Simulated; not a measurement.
Reactions of CH₆BClSi, SMILES `BC[SiH2]Cl`.

Calculated with an electronic-structure code (gas phase, PBE0-D4/def2-TZVP geometries, no zero-point term in ΔE). CCSD(T)/CBS adds triple-zeta CCSD(T) − MP2 to the extrapolated MP2 energy (def2 sets, frozen cores). This one scheme is used for every species. Elements past krypton have def2 core potentials. For Ga, I outer-core shells are correlated without core-valence functions, which leaves a few kJ/mol of doubt a bond. Scalar relativity is left out up to krypton. Each species was taken in one conformer, which may not be the lowest. Close contacts that the SMILES don't draw, and that count in the energies: Ga···S 2.62 Å in `S[CH2][GaH2]`; Ga···Cl 2.78 Å in `Cl[SiH2][CH2][GaH2]`.

```tsv
reaction	HF/CBS(def2) (eV)	CCSD(T)/CBS(def2) (eV)
`BC[SiH2]Cl` + HI → `Cl[SiH2]I` + `BC`	-0.74	-0.69
`BC[SiH2]Cl` + `NCS` → `BNCS` + `C[SiH2]Cl`	-1.46	-1.48
`BC[SiH2]Cl` + `FC[SiH2]F` → `BC(F)[SiH2]F` + `C[SiH2]Cl`	0.02	-0.02
`BC[SiH2]Cl` + `O[SiH](O)F` → `BO[SiH](O)F` + `C[SiH2]Cl`	-1.36	-1.19
`BC[SiH2]Cl` + `C=[C](O)[AlH2]` → `B[C](=C)[AlH2]` + `OC[SiH2]Cl`	0.40	0.50
`BC[SiH2]Cl` + `S[CH2][GaH2]` → `Cl[SiH2][CH2][GaH2]` + `BCS`	-0.01	0.06
`BC[SiH2]Cl` + `C[SiH2]N` → `C[SiH2]N[SiH2]Cl` + `BC`	-0.70	-0.61
```

Largest T1 diagnostic: 0.013, for `S[CH2][GaH2]`.

Wall-clock times of runs on species here (2 to 13 atoms): PBE0-D4/def2-TZVP relaxation (19 runs), 2 to 80 s each; PBE0-D4/def2-TZVP vibrational analysis (18 runs), 3.6 s to 4.1 min each. They ran on 2 to 4 threads of various Arm Neoverse and Intel Xeon processors (where recorded). Some hosts were shared, so the times are rough. The program was a development build.
